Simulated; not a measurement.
Program: an electronic-structure code. Geometries: PBE0-D4/def2-TZVP. ΔE: electronic, gas phase. CCSD(T)/CBS is the MP2 limit (def2-TZVPP, def2-QZVPP) plus CCSD(T) − MP2 in def2-TZVPP, frozen cores. This one scheme is used for every species. Functionals use def2-TZVPP. B3LYP here is the variant with VWN-RPA as its local correlation; programs differ in this. For Br outer-core shells are correlated without core-valence functions, which leaves a few kJ/mol of doubt a bond. Scalar relativity is left out up to krypton. Each species was taken in one conformer, which may not be the lowest.

`C[SiH2]C(N)F` + HBr → `C[SiH2]C(F)Br` + NH₃  (substitution at a C–N bond)

```json
{"level": "PBE-D4", "ΔE (kJ/mol)": "9.8", "difference from CCSD(T)/CBS": "2.6"}
{"level": "r2SCAN-D4", "ΔE (kJ/mol)": "10.7", "difference from CCSD(T)/CBS": "3.5"}
{"level": "PBE0-D4", "ΔE (kJ/mol)": "12.5", "difference from CCSD(T)/CBS": "5.3"}
{"level": "B3LYP-D4", "ΔE (kJ/mol)": "11.6", "difference from CCSD(T)/CBS": "4.4"}
{"level": "ωB97X-V", "ΔE (kJ/mol)": "15.6", "difference from CCSD(T)/CBS": "8.4"}
{"level": "ωB97M-V", "ΔE (kJ/mol)": "13.2", "difference from CCSD(T)/CBS": "6.0"}
{"level": "B2PLYP", "ΔE (kJ/mol)": "11.8", "difference from CCSD(T)/CBS": "4.6"}
{"level": "PBE", "ΔE (kJ/mol)": "11.1", "difference from CCSD(T)/CBS": "3.9"}
{"level": "r2SCAN", "ΔE (kJ/mol)": "10.7", "difference from CCSD(T)/CBS": "3.5"}
{"level": "PBE0", "ΔE (kJ/mol)": "13.7", "difference from CCSD(T)/CBS": "6.5"}
{"level": "B3LYP", "ΔE (kJ/mol)": "14.2", "difference from CCSD(T)/CBS": "7.0"}
{"level": "HF/def2-TZVPP", "ΔE (kJ/mol)": "19.4", "difference from CCSD(T)/CBS": "12.2"}
{"level": "MP2/def2-TZVPP", "ΔE (kJ/mol)": "6.7", "difference from CCSD(T)/CBS": "-0.5"}
{"level": "SCS-MP2/def2-TZVPP", "ΔE (kJ/mol)": "8.2", "difference from CCSD(T)/CBS": "1.0"}
{"level": "CCSD/def2-TZVPP", "ΔE (kJ/mol)": "13.0", "difference from CCSD(T)/CBS": "5.8"}
{"level": "CCSD(T)/def2-TZVPP", "ΔE (kJ/mol)": "10.7", "difference from CCSD(T)/CBS": "3.5"}
{"level": "HF/def2-QZVPP", "ΔE (kJ/mol)": "19.3", "difference from CCSD(T)/CBS": "12.1"}
{"level": "MP2/def2-QZVPP", "ΔE (kJ/mol)": "4.6", "difference from CCSD(T)/CBS": "-2.6"}
{"level": "SCS-MP2/def2-QZVPP", "ΔE (kJ/mol)": "6.5", "difference from CCSD(T)/CBS": "-0.7"}
{"level": "HF/CBS(def2)", "ΔE (kJ/mol)": "19.3", "difference from CCSD(T)/CBS": "12.1"}
{"level": "MP2/CBS(def2)", "ΔE (kJ/mol)": "3.2", "difference from CCSD(T)/CBS": "-4.0"}
{"level": "CCSD/CBS(def2)", "ΔE (kJ/mol)": "9.5", "difference from CCSD(T)/CBS": "2.3"}
{"level": "CCSD(T)/CBS", "ΔE (kJ/mol)": "7.2", "difference from CCSD(T)/CBS": "0"}
```

Largest T1 diagnostic among the species: 0.011.

In def2-TZVPP, CCSD(T) changes the Hartree–Fock value by −8.7 kJ/mol (the triples alone add −2.3 kJ/mol) and MP2 changes it by −12.7 kJ/mol.

CCSD(T)/CBS has its own doubt, a few kJ/mol and more with outer-core shells, so smaller differences from it don't rank the levels.

Wall-clock times of runs on species here (2 to 13 atoms): B97M-V/def2-TZVPP single point (2 runs), 1.2 to 1.4 s each on 2 threads; PBE-D4/def2-TZVPP single point (4 runs), 0.55 to 4.3 s each on 2 to 4 threads; B3LYP-D4/def2-TZVPP single point (4 runs), 0.55 to 9.6 s each on 2 to 4 threads; PBE0-D4/def2-TZVP vibrational analysis (2 runs), 3.5 to 7.5 s each on 2 threads; CCSD(T)/def2-QZVPP single point (2 runs), 6.5 to 10 s each on 2 threads; MP2/def2-QZVPP single point (2 runs), 4.1 to 24 s each on 2 to 4 threads, plus one NVIDIA H100 GPU for one of the runs. They ran on AMD EPYC 7R13 or Arm Neoverse V2. The hosts and some GPUs were shared, so the times are rough. The program was a development build.
